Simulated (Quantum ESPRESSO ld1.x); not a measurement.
Input (ld1.x (Quantum ESPRESSO 7.5)):

```
 &input
    atom='Np',
    iswitch=1,
    rel=2,
    dft='PZ',
    config='[Ne] 3s2 3p5',
    rel_dist='average',
    verbosity='high',
    lsmall=.true.,
    prefix='ld1',
    max_out_wfc=37,
    file_charge='ld1.rho',
 /
```

Command: `OMP_NUM_THREADS=1 ld1.x < ld1.in > ld1.out`

It prints:

```
     Program LD1 v.7.5 starts

     --------------------------- All-electron run ----------------------------

     dirac relativistic calculation

     atomic number is 93.00
     dft =PZ   lsd =0 sic =0 latt =0  beta=0.20 tr2=1.0E-14
     Exchange-correlation= PZ
                           (   1   1   0   0   0   0   0)
     mesh =2143 r(mesh) =  99.82319 a.u. xmin = -8.00 dx = 0.00800
     1 Ry =  13.60569312 eV, c = 137.03599908

     n l j   nl                  e(Ry)          e(Ha)          e(eV)
     Spin orbit split results
     1 0 0.5 1S 1( 2.00)   -9239.246136464   -4619.623068232-125706.3476205
     2 0 0.5 2S 1( 2.00)   -2125.590924097   -1062.795462049 -28920.1378183
     2 1 0.5 2P 1( 2.00)   -2072.884610185   -1036.442305092 -28203.0318856
     2 1 1.5 2P 1( 4.00)   -1770.933523856    -885.466761928 -24094.7780668
     3 0 0.5 3S 1( 2.00)    -840.720652135    -420.360326067 -11438.5871951
     3 1 0.5 3P 1( 1.67)    -821.125674669    -410.562837334 -11171.9839450
     3 1 1.5 3P 1( 3.33)    -740.136154452    -370.068077226 -10070.0653867
     Averaged results
     1 0     1S 1( 2.00)   -9239.246136464   -4619.623068232-125706.3476205
     2 0     2S 1( 2.00)   -2125.590924097   -1062.795462049 -28920.1378183
     2 1     2P 1( 6.00)   -1871.583885966    -935.791942983 -25464.1960064
     3 0     3S 1( 2.00)    -840.720652135    -420.360326067 -11438.5871951
     3 1     3P 1( 5.00)    -767.132661191    -383.566330596 -10437.3715728

     final scf error:  7.4E-15 reached in  14 iterations

     Etot =  -43111.546344 Ry,  -21555.773172 Ha, -586562.469611 eV

     Ekin =   55990.923441 Ry,   27995.461721 Ha,  761795.322017 eV
     Encl = -102437.806810 Ry,  -51218.903405 Ha,-1393737.363651 eV
     Eh   =    3783.314343 Ry,    1891.657172 Ha,   51474.613941 eV
     Exc  =    -447.977318 Ry,    -223.988659 Ha,   -6095.041918 eV

     normalization and overlap integrals

     s(1S/1S) =  1.000000  <r> =   0.0134  <r2> =    0.0003  r(max) =   0.0079
     LC norm =  0.86910384 + SC norm =  0.13089616 =  1.00000000
     s(1S/2S) = -0.000000
     s(1S/3S) = -0.000000
     s(2S/2S) =  1.000000  <r> =   0.0551  <r2> =    0.0037  r(max) =   0.0472
     LC norm =  0.96864016 + SC norm =  0.03135984 =  1.00000000
     s(2S/3S) =  0.000000
     s(2P/2P) =  1.000000  <r> =   0.0446  <r2> =    0.0025  r(max) =   0.0343
     LC norm =  0.96865070 + SC norm =  0.03134930 =  1.00000000
     s(2P/3P) =  0.000000
     s(2P/2P) =  1.000000  <r> =   0.0547  <r2> =    0.0036  r(max) =   0.0429
     LC norm =  0.97343887 + SC norm =  0.02656113 =  1.00000000
     s(2P/3P) =  0.000000
     s(3S/3S) =  1.000000  <r> =   0.1363  <r2> =    0.0214  r(max) =   0.1294
     LC norm =  0.98782255 + SC norm =  0.01217745 =  1.00000000
     s(3P/3P) =  1.000000  <r> =   0.1270  <r2> =    0.0189  r(max) =   0.1195
     LC norm =  0.98792031 + SC norm =  0.01207969 =  1.00000000
     s(3P/3P) =  1.000000  <r> =   0.1424  <r2> =    0.0235  r(max) =   0.1358
     LC norm =  0.98921701 + SC norm =  0.01078299 =  1.00000000

     LC charge = 16.42611389 + SC charge =  0.57388611 = 17.00000000

     ------------------------ End of All-electron run ------------------------
```

Run on one thread of a shared host, so times are rough (Intel(R) Xeon(R) Processor @ 2.60GHz): 0.32 s of CPU time, 0.78 s wall, 14 iterations on 2143 mesh points.
